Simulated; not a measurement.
Results of a calculation; reference values are marked as such.
Task: The copernicium ion Cn0.7+, configuration [Ar] 3d(up 5, down 4.3) 4s2 4p6 4d10 4f14 5s2 5p6 5d10 5f14 6s2 6p6 6d10 7s2 (fractional occupations, a model configuration). Level of theory: scalar-relativistic Kohn-Sham, BLYP, spin-polarised, spherical densities, finite nucleus; Fermi nuclear charge, rms radius 6.07 fm (estimated from 0.836 A^(1/3) + 0.57 fm) (a radial shooting solver on a logarithmic mesh with Libxc functionals). Some entries of the table are withheld. Estimate them.

orbital  occ.  eigenvalue (eV)  r(max) (bohr)  <r> (bohr)
1s up       1        -192283.5       0.005270    0.009809
1s down     1        -192283.4       0.005270    0.009809
2s up       1        -39235.79        0.03430     0.04119
2s down     1        -39232.46        0.03429     0.04118
2p up       3        -29513.80        0.03184     0.04155
2p down     3        -29510.48        0.03184     0.04154
3s up       1        -10566.54        0.09924      0.1074
3s down     1        -10561.50        0.09924      0.1074
3p up       3        -7967.716         0.1078      0.1170
3p down     3        -7963.250         0.1078      0.1170
3d up       5        -6397.649        0.08928      0.1079
3d down   4.3        -6392.208        0.08929      0.1080
4s up       1        -3030.961         0.2196      0.2286
4s down     1        -3029.987         0.2197      0.2287
4p up       3        -2186.906         0.2458      0.2565
4p down     3        -2186.132         0.2458      0.2566
4d up       5        -1586.552         0.2481      0.2645
4d down     5        -1585.712         0.2482      0.2645
4f up       7        -1030.848         0.2083      0.2501
4f down     7        -1029.862         0.2084      0.2503
5s up       1        -790.8496         0.4368      0.4504
5s down     1        -790.5544         0.4369      0.4505
5p up       3        -508.7991         0.5001      0.5208
5p down     3        -508.5783         0.5002      0.5209
5d up       5        -288.9739         0.5487      0.5859
5d down     5        -288.7655         0.5489      0.5860
6s up       1        -147.0397         0.8642      0.9179
6s down     1        -146.9730         0.8644      0.9180
5f up       7         -87.2364         0.6027      0.6941
5f down     7         -87.0527         0.6030      0.6946
6p up       3         -70.8768          1.048       1.149
6p down     3         -70.8358          1.048       1.149
6d up       5         -15.8669            (1)       1.661
6d down     5         -15.8454            (2)       1.662
7s up       1         -15.6785            (3)       2.339
7s down     1         -15.6721            (4)       2.339

Result: 
(1) 6d up r(max) (bohr): 1.356
(2) 6d down r(max) (bohr): 1.356
(3) 7s up r(max) (bohr): 2.012
(4) 7s down r(max) (bohr): 2.012

Run time: the run behind this needed 0.35 s of wall time on one thread (processor not recorded).
